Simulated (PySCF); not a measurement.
Start geometry of `C[c-]12->[Ti+]345([I])([I])([I])<-[cH]([cH]->3[cH]->41)[cH]->52` (Ti(C5H4Me)I3) from GFN2-xTB (Å):
```
atom  x, y, z in Å
Ti1   -0.258   -0.512   -1.326
C2     0.354    0.483    0.648
C3     1.209    1.685    0.703
C4    -0.948    0.521    0.637
C5    -1.519   -0.842    0.590
C6    -0.392   -1.660    0.627
C7     0.806   -0.870    0.662
H8     2.306    1.482    0.312
H9     1.388    2.015    1.828
H10    0.840    2.530    0.211
H11   -1.694    1.389    0.781
H12   -2.528   -1.135    0.714
H13   -0.487   -2.725    0.688
H14    1.746   -1.208    0.798
I15    2.039   -0.563   -2.561
I16   -1.312    1.742   -2.577
I17   -1.578   -2.334   -2.675
```

Task: What comes out of this run: PySCF, PBE0-D3(BJ)/def2-SVP geometry optimisation, gas phase, def2 core potentials past Kr?

Result: 
```
atom  x, y, z in Å
Ti1   -0.3607   -0.4121   -1.3388
C2     0.3972    0.4871    0.6872
C3     1.3136    1.6626    0.7304
C4    -1.0241    0.5223    0.6974
C5    -1.5090   -0.8035    0.6409
C6    -0.3902   -1.6759    0.6129
C7     0.7781   -0.8829    0.6489
H8     2.2805    1.4281    0.2649
H9     1.4985    1.9582    1.7759
H10    0.8774    2.5246    0.2063
H11   -1.6348    1.4222    0.7215
H12   -2.5545   -1.1023    0.5875
H13   -0.4281   -2.7613    0.5412
H14    1.8014   -1.2523    0.6261
I15    1.9611   -0.6272   -2.4656
I16   -1.2899    1.7713   -2.3759
I17   -1.7451   -2.2595   -2.5004
```

The energy falls by 130.2 kJ/mol over 10 energy and gradient evaluations, the largest force component goes from 0.1756 to 4.5e-04 Eh/bohr, and the atoms move by 0.110 Å rms after alignment. The bond that changes most is Ti1–I16 (ends: titanium bonded to 5 C and 3 I; iodine bonded to Ti), which shortens by 0.195 Å. Bonds longer at the end by more than 0.005 Å: 11 of 21; shorter: 8. Among the angles that change most is Ti1–C5–H12, from 130.9° to 118.6°. Among the dihedrals that turn most is Ti1–C4–C5–H12, from -128° to -113°. Rotational constants go from 280.6, 263.1, 216.7 to 292.9, 271.9, 217.7 MHz. The orientation of the end geometry is arbitrary; only internal coordinates are fixed.

The run used 228 basis functions and 90 SCF cycles in all. Time: 4.3 min wall, 10 min CPU; peak memory 1.9 GiB. Hardware: 2 threads, AMD EPYC 9R45 (x86_64), shared host.

No frequency check.
